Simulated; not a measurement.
This geometry of CH$_{5}$BN$_{2}$ (9 atoms, charge 0, multiplicity 1) is a first-order saddle point.

Computed with an electronic-structure code, RKS PBE0-D4/cc-pVDZ.

```xyz
9
Properties=species:S:1:pos:R:3
B -0.838 1.153 -0.302
C 0.129 0.180 -0.038
N 1.512 0.040 0.112
N -0.616 -1.009 0.308
H -1.771 1.876 -0.418
H 2.014 0.865 -0.209
H 1.850 -0.776 -0.400
H -1.360 -1.259 -0.332
H -0.920 -1.069 1.278
```

Problem. Which two structures does it join? (They come from a converged band through this point; their orientation in space is the band's.)

Solution. Bonds broken: B1–N4. The dihedral B1–C2–N4–H8 goes from 110 to 6°.

Initial state:

```xyz
9
Properties=species:S:1:pos:R:3
B -0.902 0.960 -0.243
C 0.261 0.211 -0.183
N 1.552 -0.281 -0.092
N -0.952 -0.508 0.400
H -1.705 1.828 -0.381
H 2.208 0.458 0.154
H 1.877 -0.702 -0.962
H -1.329 -1.311 -0.105
H -1.009 -0.655 1.411
```

Final state:

```xyz
9
Properties=species:S:1:pos:R:3
B -0.834 1.197 -0.369
C -0.062 0.066 -0.021
N 1.341 0.103 0.179
N -0.557 -1.247 0.164
H -1.468 2.155 -0.660
H 1.711 1.051 0.192
H 1.827 -0.439 -0.539
H -1.541 -1.334 -0.076
H -0.417 -1.553 1.129
```

Problem. How far does it lie above each of them?

Solution. 54.5 kJ/mol above the first and 1.0 kJ/mol above the second. This is the barrier of this one path; another mechanism may lie lower. The orbitals stay closed-shell, which can raise the energy where a bond breaks towards radicals; this wasn't checked here.

Time of the run: 5.1 min on 1 thread of Intel(R) Xeon(R) Processor @ 2.70GHz, with other jobs on the host, peak memory 0.16 GiB.
